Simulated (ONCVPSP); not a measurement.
**Cu ONCV: all-electron and pseudo phase curves**

```
Element                 : copper
Generator               : ONCVPSP 4.0.1
Type                    : optimised norm-conserving Vanderbilt (ONCV)
Functional              : BLYP
Relativity              : fully relativistic
Frozen core             : [Ne]
Valence charge          : 19
Reference configuration : 3s2 3p6 3d10 4s1
Partial waves           : 3s+4s: rc 1.45 bohr, ncon 3, nbas 7, qcut 9.8 1/bohr, 2 projectors; 3p: rc 0.40 bohr, ncon 3, nbas 8, qcut 23.6 1/bohr, 3 projectors, debl 2.3 Ha; 3d: rc 0.75 bohr, ncon 4, nbas 7, qcut 13.8 1/bohr, 2 projectors, debl 3.5 Ha
Local potential         : polynomial inside 0.30 bohr (lpopt 5, dvloc0 0 Ha)
Core correction         : none
```

Open shells are filled in proportion to 2j + 1.

In the p channel the program set the typed energies aside and used -2.615, 0.250, 2.550 Ha (j = l + 1/2; the other j can differ).

The phase is arctan(r·R′/R) of the radial function R(r), unwrapped; energies in Ha, scanned from -6 to 5 Ha. A pole is an energy at which the radial function vanishes at the test radius. The pseudo phase is shifted by a multiple of π to meet the all-electron one at the reference energy, and phase errors are pseudo minus all-electron; the curves can meet again beyond the range given. Levels narrower than the energy grid can be missing from the lists of poles.

| channel | radius (bohr) | reference energy (Ha) | poles, all-electron | poles, pseudo | unbroken range about the reference energy with phases within 0.05 rad | phase error 1 Ha above the reference energy (rad) |
| --- | --- | --- | --- | --- | --- | --- |
| s | 1.47 | -0.17 | -4.02 | -4.02 | the whole range | -0.000 |
| p3/2 | 0.41 | -2.61 | none | none | the whole range | -0.000 |
| p1/2 | 0.41 | -2.71 | none | none | the whole range | -0.000 |
| d5/2 | 0.76 | -0.18 | none | none | the whole range | -0.000 |
| d3/2 | 0.76 | -0.19 | none | none | the whole range | -0.000 |

Note: ghosts flagged at negative energy: s at -283.6 eV, p3/2 at -908.0 eV, p1/2 at -928.4 eV; GHOST(+) flags only above 600 eV. A true bound ghost makes a file unfit for plane-wave use.

Phases in the p3/2 channel:

```
E (Ha)  all-electron  pseudo
 -5.96         0.943   0.943
 -5.40         0.921   0.921
 -4.84         0.898   0.898
 -4.28         0.875   0.874
 -3.72         0.850   0.849
 -3.16         0.823   0.823
 -2.60         0.795   0.795
 -2.04         0.766   0.766
 -1.48         0.735   0.735
 -0.92         0.702   0.702
 -0.36         0.668   0.668
  0.20         0.632   0.631
  0.76         0.593   0.593
  1.32         0.553   0.553
  1.88         0.511   0.510
  2.44         0.466   0.466
  3.00         0.419   0.419
  3.56         0.371   0.370
  4.12         0.320   0.320
  4.68         0.267   0.267
```

The ONCVPSP run behind this needed 13 s of wall time on one thread (processor not recorded).
